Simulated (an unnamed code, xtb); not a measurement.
One start relaxed at several levels (xtb for GFN2-xTB, else the unnamed code in def2-TZVP; the unnamed code runs restricted): C3H10Ge (intended: SMILES C[CH2][GeH2][CH3]), torsions set: C1-C2-Ge3-C4 = -60 deg, H5-C1-C2-Ge3 = 60 deg, C2-Ge3-C4-H12 = 120 deg.

```xyz
14

C      0.2830    -1.0392    -1.4405
C      1.1061    -0.6297    -0.2279
Ge    -0.0520     0.0109     1.2040
C     -1.0692     1.5514     0.5924
H     -0.2944    -0.1658    -1.8098
H     -0.4291    -1.8462    -1.1670
H      0.9497    -1.3963    -2.2538
H      1.6847    -1.5023     0.1412
H      1.8133     0.1783    -0.5105
H     -1.0253    -1.1180     1.6284
H      0.8199     0.4253     2.4163
H     -2.1535     1.3264     0.6566
H     -0.7991     1.7773    -0.4595
H     -0.8342     2.4278     1.2302
```
Charge 0, spin multiplicity 1.

Bonds are judged by distance (1.2 times the sum of covalent radii, 1.32 for bridging hydrogen, 1.5 where pieces are held stiffly; atoms across a flat four-ring of two O, N, S or halogen bridges, and doubly bridged s-block atoms, are not joined).

| level | first stationary point | lowering from it (kcal/mol) | final structure | point group | C–C bonds (Å) | C–Ge bonds (Å) | C–H bonds (Å) | lowest mode (cm⁻¹) | rough cost (core-s, shared machine) |
|---|---|---|---|---|---|---|---|---|---|
| GFN2-xTB | minimum | 0.0 | same bonds | C1 | 1.523 | 1.970 to 1.984 | 1.086 to 1.092 | 59 | - |
| PBE | minimum | 0.0 | same bonds | C1 | 1.531 | 1.973 to 1.981 | 1.098 to 1.101 | 62 | 400 |
| PBE0 | minimum | 0.0 | same bonds | C1 | 1.523 | 1.957 to 1.964 | 1.091 to 1.094 | 64 | 700 |
